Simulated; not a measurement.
Problem. The mean radii <r> (bohr) of the occupied orbitals of an atom or ion are listed with their occupations. All-electron calculation, scalar-relativistic Kohn-Sham, LB94 model potential, spin-polarised, spherical densities, finite nucleus; Fermi nuclear charge, rms radius of each element as measured or else 0.836 A^(1/3) + 0.57 fm. Program: a radial shooting solver on a logarithmic mesh with Libxc functionals.

| orbital | occ. | <r> |
|---|---|---|
| 1s down | 1 | 0.01238 |
| 1s up | 1 | 0.01238 |
| 2s up | 1 | 0.05190 |
| 2s down | 1 | 0.05190 |
| 2p up | 3 | 0.04926 |
| 2p down | 3 | 0.04926 |
| 3s up | 1 | 0.1340 |
| 3s down | 1 | 0.1340 |
| 3p up | 3 | 0.1397 |
| 3p down | 3 | 0.1397 |
| 3d up | 5 | 0.1274 |
| 3d down | 5 | 0.1274 |
| 4s up | 1 | 0.2876 |
| 4s down | 1 | 0.2877 |
| 4p up | 3 | 0.3118 |
| 4p down | 3 | 0.3120 |
| 4d up | 5 | 0.3210 |
| 4d down | 5 | 0.3211 |
| 4f up | 7 | 0.3087 |
| 4f down | 7 | 0.3089 |
| 5s down | 1 | 0.5604 |
| 5s up | 1 | 0.5611 |
| 5p up | 3 | 0.6174 |
| 5p down | 3 | 0.6163 |
| 5d up | 2 | 0.6698 |

Name the element and its charge. Open shells, if any, are filled with parallel spins first.

Solution. Z = 98, californium, charge +28: Cf28+ in [Xe] 4f14 5d2. The 1s radius gives Z: for a bare nucleus <r> = (2 gamma + 1)/(2Z) with gamma = sqrt(1 - (Z/c)^2), 0.01223 bohr for Z = 98, and screening makes it slightly larger (0.01238 here). The occupations add up to 70, and the charge is Z minus that.

The calculation behind this took 0.33 s of wall time on one thread (processor not recorded).
